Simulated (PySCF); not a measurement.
# Löwdin shares of the frontier orbitals

C3H10OSSi2.
Z-matrix (Å and degrees, GFN2-xTB geometry), rows numbered from 1:
```
C 
C   1  1.3281
Si  2  1.8955  1  123.69
O   3  1.6159  2  109.65  1  -115.66
Si  4  1.6243  3  159.32  2   -39.45
S   2  1.7628  1  123.91  3  -179.79
C   6  1.8206  2  104.49  1     1.08
H   1  1.0775  2  124.36  3   179.52
H   1  1.0769  2  119.83  3    -0.59
H   3  1.4610  2  109.90  1   126.05
H   3  1.4593  2  109.29  1    -0.98
H   5  1.4608  4  106.56  3   -90.78
H   5  1.4608  4  108.90  3    29.98
H   5  1.4611  4  104.02  3   149.72
H   7  1.0853  6  105.76  2   179.37
H   7  1.0862  6  109.96  2   -61.92
H   7  1.0862  6  109.86  2    60.69
```

Computed with TDDFT CAM-B3LYP/def2-SVPD, vertical, gas phase, core orbitals frozen in the response in PySCF.

Frontier orbitals with the atoms that hold most of them (Löwdin shares over 4%, at most four atoms; ? is withheld):

```csv
orbital,ε (eV),atoms
LUMO+2,1.17,"Si5 22%, S6 16%, Si3 12%, C2 9%"
LUMO+1,0.97,"S6 34%, C7 12%, C1 9%, H16 6%"
LUMO,0.56,?
HOMO,?,"S6 50%, C1 19%, C2 16%, C7 6%"
HOMO-1,-9.78,?
HOMO-2,-9.87,"O4 33%, Si3 13%, Si5 12%, H14 10%"
HOMO-3,-10.44,"S6 47%, C2 14%, C7 9%, C1 9%"
```

Question: Give the leading atoms of the LUMO.

Answer: C1 (bonded to C and 2 H) 22%; C2 (bonded to C, S and Si) 20%; Si3 (bonded to C, O and 2 H) 14%; S6 (bonded to 2 C) 9%. By element: carbon 42% or more, silicon 14% or more, sulfur 9%.

Question: Give the leading atoms of the HOMO-1.

Answer: O4 (bonded to 2 Si) 26%; C2 (bonded to C, S and Si) 17%; Si3 (bonded to C, O and 2 H) 12%; Si5 (bonded to O and 3 H) 9%. By element: oxygen 26%, silicon 21%, carbon 17% or more.

Question: What is the HOMO energy, and the HOMO–LUMO gap?

Answer: ε(HOMO) = -7.61 eV; the gap is 8.17 eV (0.3002 hartree).

Question: How does S1 compare with the orbital gap of 8.17 eV?

Answer: S1 is at 5.33 eV (f = 0.037), 2.84 eV below the gap, made of HOMO→LUMO (55%), HOMO→LUMO+1 (30%). 

Next come S2 at 5.51 eV (f 0.117), HOMO→LUMO+1 (47%), HOMO→LUMO (36%), HOMO→LUMO+2 (10%); S3 at 6.05 eV (f 0.015), HOMO→LUMO+2 (70%), HOMO→LUMO+1 (10%); S4 at 6.39 eV (f 0.0057), HOMO→LUMO+4 (43%), HOMO→LUMO+6 (13%), HOMO→LUMO+3 (8%); S5 at 6.69 eV (f 0.027), HOMO→LUMO+5 (49%), HOMO→LUMO+3 (30%).

Time: 95 s; peak memory 1.1 GiB. Hardware: one thread of an Arm Neoverse V1, shared host with 32 logical CPUs at a one-minute load of 29.

One conformer stands for the species.
